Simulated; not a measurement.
Reactions of C6H12 (`C=CC(C)CC`).

Calculated with an electronic-structure code (gas phase, PBE0-D4/def2-TZVP geometries, no zero-point term in ΔE). CBS: MP2 limit from def2 TZ/QZ plus the TZ coupled-cluster correction, frozen cores. This one scheme is used for every species. Each species was taken in one conformer, which may not be the lowest.

Order these by ΔE at CCSD(T)/CBS, lowest first. (Estimate.)
A. `C=CC(C)CC` + HCl → `C=CC(C)Cl` + `CC`
B. `C=CC(C)CC` → `C=CC(C)(C)C`
C. `C=CC(C)CC` + `C[NH][Al]([Cl])[Cl]` → `CC[N](C)[Al]([Cl])[Cl]` + `C=CCC`

B (-7.1 kJ/mol), A (+16.7 kJ/mol), C (+29.7 kJ/mol).

Largest T1 diagnostic: 0.010, for `CC[N](C)[Al]([Cl])[Cl]`.

Wall times of runs on species here: PBE0-D4/def2-TZVP vibrational analysis (5 runs), 1.5 s to 2.8 min each. They ran on 2 to 4 threads of Arm Neoverse V1 or Arm Neoverse V2 (where recorded). Some shared hosts; development build.
